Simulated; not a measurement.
Reactions of C3H8OZn, SMILES `C[CH](C)[Zn][OH]`.

Computed with an electronic-structure code on PBE0-D4/def2-TZVP structures; ΔE is electronic, products minus reactants. CCSD(T)/CBS adds triple-zeta CCSD(T) − MP2 to the extrapolated MP2 energy (def2 sets, frozen cores). This one scheme is used for every species, atoms too. For atomizations the MP2-based limit and the directly extrapolated one differ by several kJ/mol either way, and by 10 to 25 for some Ge, Se and Sn compounds, so smaller differences from it don't rank the levels. DFT in def2-TZVPP. Open shells (•) are unrestricted, without spin–orbit coupling. Spin–orbit coupling would lower the free atoms: a little for C, O. For Se outer-core shells are correlated without core-valence functions, so the limit isn't a true one: a few kJ/mol of doubt a bond, and 10 to 20 or more in all where bonds break to atoms. Scalar relativity is left out up to krypton. Each species was taken in one conformer, which may not be the lowest.

```tsv
reaction	ωB97X-V (kcal/mol)	CCSD(T)/CBS(def2) (kcal/mol)
`C[CH](C)[Zn][OH]` + `CNC` → `C[N](C)[Zn][OH]` + `CCC`	-8.4	-8.1
`C[CH](C)[Zn][OH]` + H–F → `C[CH](C)[Zn][F]` + H₂O	-10.8	-9.7
`C[CH](C)[Zn][OH]` + H₂Se → `[OH][Zn][SeH]` + `CCC`	-34.3	-35.2
`C[CH](C)[Zn][OH]` + NH₃ → `C[CH](C)[Zn][NH2]` + H₂O	8.0	7.4
`C[CH](C)[Zn][OH]` → 3 C• + 8 H• + O• + Zn (atom)	1121.3	1120.7
`C[CH](C)[Zn][OH]` + `N=CCO` → `COCC=N` + `C[CH2][Zn][OH]`	11.3	12.6
`C[CH](C)[Zn][OH]` + CH₃SH → `C[S][Zn][CH](C)C` + H₂O	-8.2	-9.7
```

Largest T1 diagnostic: 0.017, for Zn (atom).

Wall-clock times of runs on species here (2 to 16 atoms): CCSD(T)/def2-TZVPP single point (9 runs), 0.25 s to 2.8 min each on 2 to 4 threads; PBE0-D4/def2-TZVP vibrational analysis (15 runs), 0.8 s to 5.4 min each on 2 to 8 threads, plus one NVIDIA H100 GPU for one of the runs. They ran on various AMD EPYC, Arm Neoverse and Intel Xeon processors (where recorded). Some hosts and some GPUs were shared, so the times are rough. The program was a development build.
